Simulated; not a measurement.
Species: the tantalum ion Ta2+. Configuration: [Kr] 4d10 4f14 5p6 5d5 (not the ground configuration).

Method: Dirac Kohn-Sham, PBE, spin-unpolarised, spherical densities, finite nucleus; open shells fill j = l - 1/2 first; Fermi nuclear charge, rms radius 5.3507 fm; computed with a radial shooting solver on a logarithmic mesh with Libxc functionals.

Energy parts (eV):
total: -424974.57
kinetic: 476805.66
electron-nucleus: -1058127.47
Hartree: 164959.12
exchange-correlation: -8611.87

Orbitals (lengths in bohr, moments of r in powers of bohr; <r^-3> diverges for s and p1/2; r(max) is where P^2 peaks):
orbital	occ.	eigenvalue (eV)	<1/r>	r(max)	<r^-3>
1s1/2	2	-67279.86	85.40	0.01168	-
2s1/2	2	-11572.05	20.74	0.06705	-
2p1/2	2	-11062.64	20.71	0.04992	-
2p3/2	4	-9792.383	17.50	0.05665	15570
3s1/2	2	-2668.914	7.612	0.1889	-
3p1/2	2	-2441.994	7.529	0.1770	-
3p3/2	4	-2168.526	6.699	0.1908	3503
3d3/2	4	-1784.604	6.591	0.1497	604.2
3d5/2	6	-1725.033	6.394	0.1535	516.3
4s1/2	2	-563.1295	3.194	0.4294	-
4p1/2	2	-469.4832	3.084	0.4295	-
4p3/2	4	-406.5653	2.795	0.4588	806.3
4d3/2	4	-252.4681	2.579	0.4565	121.3
4d5/2	6	-240.9000	2.509	0.4658	101.6
5p1/2	2	-66.4616	1.115	1.055	-
5p3/2	4	-57.1740	1.015	1.137	117.2
4f5/2	6	-49.1143	2.035	0.4386	18.01
4f7/2	8	-47.1028	2.006	0.4437	17.17
5d3/2	4	-21.4435	0.7126	1.453	9.180
5d5/2	1	-20.5929	0.6909	1.493	7.512

The highest occupied level is 5d5/2 at -20.593 eV. The electron density at the nucleus is 1.311e+06 e/bohr^3. The density falls to 0.001 e/bohr^3 at r = 3.76 bohr.

The calculation behind this took 0.16 s (wall time) on one thread (processor not recorded).
